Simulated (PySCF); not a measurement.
C4H5FSe.
SMILES with atom numbers: `[F:1][C:2]1=[CH:3][Se:4][CH2:5][CH2:6]1` (hydrogens: H7 on C3; H8, H9 on C5; H10, H11 on C6)

Structure used (PBE0-D3(BJ)/def2-SVP), in Å, numbered top down from 1:
```
atom  x, y, z in Å
F1     2.329    0.731   -0.949
C2     1.473   -0.119   -0.387
C3     1.821   -1.035    0.519
Se4    0.364   -2.115    1.074
C5    -0.796   -0.788    0.180
C6     0.057   -0.091   -0.874
H7     2.831   -1.194    0.896
H8    -1.131   -0.081    0.952
H9    -1.670   -1.303   -0.239
H10    0.003   -0.613   -1.848
H11   -0.279    0.944   -1.045
```

Method used: PySCF 2.14.0, PBE0-D3(BJ)/def2-SVP geometry optimisation, gas phase.

Masses are those of the commonest isotopes; rigid-rotor values at the optimised geometry. The values belong to one conformer with, in the numbering `[F:1][C:2]1=[CH:3][Se:4][CH2:5][CH2:6]1`, C2–C3–Se4–C5 -13°, C3–Se4–C5–C6 24°, Se4–C5–C6–C2 -29°, F1–C2–C6–C5 -162°.

Problem. What are A, B and C (cm⁻¹)?

Solution. Ia = 92.35, Ib = 323.06, Ic = 405.32 u·Å²; 505379 MHz·u·Å²/I gives 5472, 1564 and 1247 MHz, that is A = 0.18254, B = 0.05218, C = 0.04159 cm⁻¹.

Problem. What kind of rotor is it?

Solution. An asymmetric top: κ = (2 × 1564 − 5472 − 1247)/(5472 − 1247) = -0.85.

Problem. Is it planar, by Δ = Ic − Ia − Ib?

Solution. Not planar: Δ = Ic − Ia − Ib = -10.09 u·Å². For a rigid frame Δ = −2 Σ m c², so Σ m c² = 5.05 u·Å² lies off the ab plane: 3.66 from hydrogen and 1.39 from heavier atoms. The atom farthest from that plane is 1.31 Å away.

Problem. Give the other two planar moments, Paa and Pbb, and the rms extents of the mass along the axes.

Solution. Paa = Σ m a² = (Ib + Ic − Ia)/2 = 318.01 and Pbb = Σ m b² = (Ia + Ic − Ib)/2 = 87.30 u·Å². With the mass M = 151.95 u, the rms extents √(P/M) along a, b and c are 1.45, 0.76, 0.18 Å.

Problem. Where do the levels up to J = 3 lie, in MHz?

Solution. Above 0(0,0):
J = 1: 1(0,1) 2811, 1(1,1) 6719, 1(1,0) 7037
J = 2: 2(0,2) 8415, 2(1,2) 12024, 2(1,1) 12977, 2(2,1) 24700, 2(2,0) 24719
J = 3: 3(0,3) 16775, 3(1,3) 19970, 3(1,2) 21874, 3(2,2) 33134, 3(2,1) 33227, 3(3,1) 53479, 3(3,0) 53480
Those of J = 1 are B + C, A + C and A + B.

Problem. Which lines would a microwave search look for?

Solution. The dipole components are |μa| = 0.05 D, |μb| = 1.46 D, |μc| = 0.05 D. Intensities carry the squares of the components, which stand as 0.00 : 1.00 : 0.00 (a : b : c). Some lines, for components of 0.1 D or more:

```
type  branch         J(Ka,Kc)    MHz  lower level (cm⁻¹)
   b       R  2(0,2) ← 1(1,1)   1696               0.224
   b       Q  1(1,0) ← 1(0,1)   4225               0.094
   b       Q  2(1,1) ← 2(0,2)   4561               0.281
   b       R  3(0,3) ← 2(1,2)   4751               0.401
   b       Q  3(1,2) ← 3(0,3)   5100               0.560
   b       R  1(1,1) ← 0(0,0)   6719               0.000
   b       R  2(1,2) ← 1(0,1)   9213               0.094
   b       Q  3(2,1) ← 3(1,2)  11352               0.730
   b       R  3(1,3) ← 2(0,2)  11555               0.281
   b       Q  2(2,0) ← 2(1,1)  11742               0.433
   b       Q  2(2,1) ← 2(1,2)  12676               0.401
   b       Q  3(2,2) ← 3(1,3)  13164               0.666
   b       R  2(2,1) ← 1(1,0)  17664               0.235
   b       R  2(2,0) ← 1(1,1)  18000               0.224
   b       R  3(2,2) ← 2(1,1)  20158               0.433
   b       Q  3(3,0) ← 3(2,1)  20253               1.108
   b       Q  3(3,1) ← 3(2,2)  20345               1.105
   b       R  3(2,1) ← 2(1,2)  21202               0.401
   b       R  3(3,1) ← 2(2,0)  28760               0.825
   b       R  3(3,0) ← 2(2,1)  28779               0.824
```

Problem. Estimate the classical rotational partition function at 10 K, 50 K and 200 K.

Solution. Point group C1, symmetry number σ = 1; q = (√π/σ)·√((kT/h)³/(ABC)), k/h = 20836.6 MHz/K: 1630 at 10 K, 18200 at 50 K, 146000 at 200 K.

Not checked by PBE0-D3(BJ)/def2-SVP frequencies. No vibrational averaging or centrifugal distortion is included, and the geometry carries the error of its method.

Time: 36 s of wall time; peak memory 0.54 GiB. Hardware: one thread, Intel Xeon Platinum 8488C (x86_64), on a shared host. This is the geometry optimisation.
